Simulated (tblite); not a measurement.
Species: C6H13AlB2.
SMILES with atom numbers: `[CH:1]#[C:2][C@H:3]([AlH2:4])[BH:5][BH:6][CH:7]([CH3:8])[CH3:9]` (hydrogens: H10 on C1; H11 on C3; H12, H13 on Al4; H14 on B5; H15 on B6; H16 on C7; H17, H18, H19 on C8; H20, H21, H22 on C9)

Computed with GFN2-xTB (tblite), gas phase: L-BFGS steps from a force-field or distance-geometry start until the largest atomic force falls under 0.01 eV/Å.

The end geometry, which sets the zero of energy:
```
atom  x, y, z in Å
C1      4.3319    0.9278    0.1684
C2      3.1654    0.7965    0.4503
C3      1.7615    0.6126    0.7387
Al4     1.9946   -1.2753    0.0103
B5      0.7065    1.2374   -0.1930
B6     -0.8719    1.2878    0.2365
C7     -1.7455   -0.0471    0.2106
C8     -1.2384   -1.1468   -0.7262
C9     -3.2435    0.1687   -0.0409
H10     5.3392    1.1405   -0.0375
H11     1.5766    0.6159    1.8182
H12     1.6141   -2.5064    0.8742
H13     2.7422   -1.5793   -1.3039
H14     1.0869    1.5765   -1.2597
H15    -1.4348    2.2420    0.6322
H16    -1.6421   -0.4278    1.2396
H17    -0.1716   -1.3690   -0.5355
H18    -1.3295   -0.8356   -1.7655
H19    -1.7995   -2.0718   -0.5957
H20    -3.7965   -0.7647    0.0618
H21    -3.6514    0.8890    0.6633
H22    -3.4047    0.5483   -1.0479
```

Question: These geometries come from the run, each turned onto the end geometry. Order them by energy, lowest first.
A.
```
atom  x, y, z in Å
C1      4.2713    0.8058    0.1768
C2      3.0832    0.7690    0.4066
C3      1.6645    0.5701    0.5699
Al4     2.1526   -1.3290   -0.0104
B5      0.6521    1.3471   -0.2915
B6     -0.9060    1.3454    0.2103
C7     -1.7499   -0.0082    0.2075
C8     -1.2259   -1.1079   -0.7207
C9     -3.2600    0.1546   -0.0041
H10     5.2881    1.0391    0.0525
H11     1.4136    0.4695    1.6346
H12     1.7529   -2.4686    0.9654
H13     3.0255   -1.7388   -1.2112
H14     1.0641    1.8382   -1.2820
H15    -1.4504    2.2671    0.7000
H16    -1.6174   -0.3648    1.2411
H17    -0.1691   -1.3368   -0.4930
H18    -1.2835   -0.7882   -1.7604
H19    -1.7985   -2.0305   -0.6192
H20    -3.7719   -0.8023    0.1042
H21    -3.6774    0.8474    0.7224
H22    -3.4682    0.5407   -1.0006
```
B.
```
atom  x, y, z in Å
C1      4.0495    1.6048    0.2959
C2      3.0675    0.9352    0.5111
C3      1.9108    0.0644    0.6608
Al4     3.2948   -1.3596    0.2123
B5      0.7939    0.4184   -0.3730
B6     -0.7365    0.7449    0.0718
C7     -2.0526   -0.1460    0.1579
C8     -2.0918   -1.2821   -0.8749
C9     -3.3352    0.6933    0.0814
H10     4.8227    2.3070    0.1734
H11     1.5881    0.0272    1.7100
H12     3.3256   -2.6886    1.0147
H13     4.3720   -1.2459   -0.8868
H14     1.1963    0.6648   -1.4597
H15    -0.8939    1.8724    0.3772
H16    -2.0541   -0.6196    1.1504
H17    -1.3171   -2.0198   -0.6688
H18    -1.9267   -0.8887   -1.8761
H19    -3.0595   -1.7847   -0.8688
H20    -4.2240    0.0848    0.2396
H21    -3.3252    1.4689    0.8439
H22    -3.4150    1.1682   -0.8939
```
C.
```
atom  x, y, z in Å
C1      4.3235    0.8962    0.1687
C2      3.1499    0.7929    0.4332
C3      1.7413    0.6143    0.7005
Al4     2.0099   -1.2852    0.0097
B5      0.6932    1.2819   -0.2105
B6     -0.8817    1.2985    0.2252
C7     -1.7384   -0.0456    0.2068
C8     -1.2340   -1.1493   -0.7256
C9     -3.2383    0.1634   -0.0346
H10     5.3397    1.0938   -0.0088
H11     1.5469    0.6090    1.7794
H12     1.6209   -2.5041    0.8874
H13     2.7836   -1.6083   -1.2870
H14     1.0767    1.6879   -1.2489
H15    -1.4517    2.2391    0.6429
H16    -1.6269   -0.4198    1.2380
H17    -0.1706   -1.3808   -0.5304
H18    -1.3222   -0.8439   -1.7666
H19    -1.8010   -2.0696   -0.5897
H20    -3.7821   -0.7743    0.0726
H21    -3.6397    0.8814    0.6766
H22    -3.4095    0.5418   -1.0407
```
D.
```
atom  x, y, z in Å
C1      4.2775    0.9355    0.2307
C2      3.0889    0.7684    0.3574
C3      1.6764    0.5056    0.5038
Al4     2.2332   -1.3846   -0.0051
B5      0.6491    1.3351   -0.2870
B6     -0.8937    1.3013    0.2467
C7     -1.7601   -0.0326    0.2044
C8     -1.2934   -1.1338   -0.7503
C9     -3.2565    0.2197   -0.0201
H10     5.2858    1.1998    0.1085
H11     1.4365    0.3286    1.5657
H12     1.8671   -2.4373    1.0670
H13     3.1399   -1.9050   -1.1436
H14     1.0212    1.8944   -1.2548
H15    -1.4274    2.2051    0.7840
H16    -1.6266   -0.4094    1.2340
H17    -0.2048   -1.2665   -0.7361
H18    -1.5899   -0.9106   -1.7699
H19    -1.7269   -2.0860   -0.4783
H20    -3.8531   -0.6869    0.0654
H21    -3.6294    0.9479    0.6907
H22    -3.4240    0.6304   -1.0149
```
E.
```
atom  x, y, z in Å
C1      4.2863    1.3026    0.2928
C2      3.1754    0.8517    0.4525
C3      1.8282    0.3152    0.5265
Al4     2.8151   -1.4117    0.1317
B5      0.7426    0.9491   -0.3802
B6     -0.8041    1.0104    0.1455
C7     -1.9376   -0.1059    0.1467
C8     -1.7628   -1.2720   -0.8335
C9     -3.3510    0.4801    0.0160
H10     5.2034    1.8100    0.2336
H11     1.5344    0.1713    1.5793
H12     2.6124   -2.5839    1.1205
H13     3.8069   -1.6551   -1.0241
H14     1.1237    1.4957   -1.3532
H15    -1.1307    2.0044    0.6878
H16    -1.8661   -0.5381    1.1593
H17    -0.7317   -1.6305   -0.8299
H18    -2.0173   -0.9655   -1.8485
H19    -2.4189   -2.1022   -0.5670
H20    -4.1120   -0.2862    0.1512
H21    -3.5031    1.2587    0.7584
H22    -3.5036    0.9209   -0.9672
```

Answer: C (0.003 eV), A (0.025 eV), D (0.082 eV), E (0.162 eV), B (0.278 eV).

In the order of the answer:

```csv
step,E above end (eV),largest force (eV/Å),rms force component (eV/Å),rms distance from end (Å),rms bond change (Å),bond most changed (Å)
145,0.003,0.06,0.016,0.037,0.001,B5–H14 -0.003
123,0.025,0.07,0.022,0.148,0.002,C3–Al4 +0.008
107,0.082,0.33,0.078,0.222,0.004,C8–H17 -0.010
92,0.162,0.11,0.036,0.564,0.005,C8–H17 -0.015
51,0.278,0.22,0.048,0.956,0.007,C3–B5 +0.023
```

The cost below is that of the whole relaxation. Hardware: an Arm Neoverse N1 with one thread, shared host with 64 logical CPUs at a one-minute load of 60. Cost: 2.7 s wall.
